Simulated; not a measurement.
Relaxations of different proposals for one formula. [disiloxane]+. Multiplicity 2 throughout.

Start A:

```xyz
9

Si     1.5674    -0.3148     0.0719
O     -0.0074    -0.1011    -0.2443
Si    -1.5674     0.3108    -0.0943
H      2.1028    -0.9526    -1.1279
H      2.1535     1.0017     0.3127
H      1.6703    -1.1702     1.2517
H     -1.7404     0.9187     1.2229
H     -2.2972    -0.9471    -0.2282
H     -1.8813     1.2545    -1.1647
```
Charge +1, spin multiplicity 2.

The numbers are results of PBE/def2-TZVP, unrestricted, not measurements.

```csv
,start,first stationary point,final structure,"point group; torsions Si1-O2-Si3-H7, H4-Si1-O2-Si3 (°)",ΔE (kcal/mol)
A,"torsions set: Si1-O2-Si3-H7 = 0 deg, H4-Si1-O2-Si3 = 180 deg",minimum,same bonds,"C2v; 2, 127",0.0
B,"torsions set: Si1-O2-Si3-H7 = 180 deg, H4-Si1-O2-Si3 = 180 deg",minimum,same bonds,"C2v; -126, 126",0.0
C,"torsions set: Si1-O2-Si3-H7 = 60 deg, H4-Si1-O2-Si3 = 60 deg",minimum,same bonds,"C2v; 0, 126",0.0
D,"torsions set: Si1-O2-Si3-H7 = 90 deg, H4-Si1-O2-Si3 = 0 deg",minimum,same bonds,"C2v; 126, -1",0.0
E,"torsions set: Si1-O2-Si3-H7 = 90 deg, H4-Si1-O2-Si3 = 60 deg",minimum,same bonds,"C2v; 127, 125",0.0
```

ΔE is the electronic energy of the final structure above the lowest one found. Bonds are judged by distance (1.2 times the sum of covalent radii, 1.32 for bridging hydrogen, 1.5 where pieces are held stiffly; atoms across a flat four-ring of two O, N, S or halogen bridges, and doubly bridged s-block atoms, are not joined). These are local relaxations, not a global search.
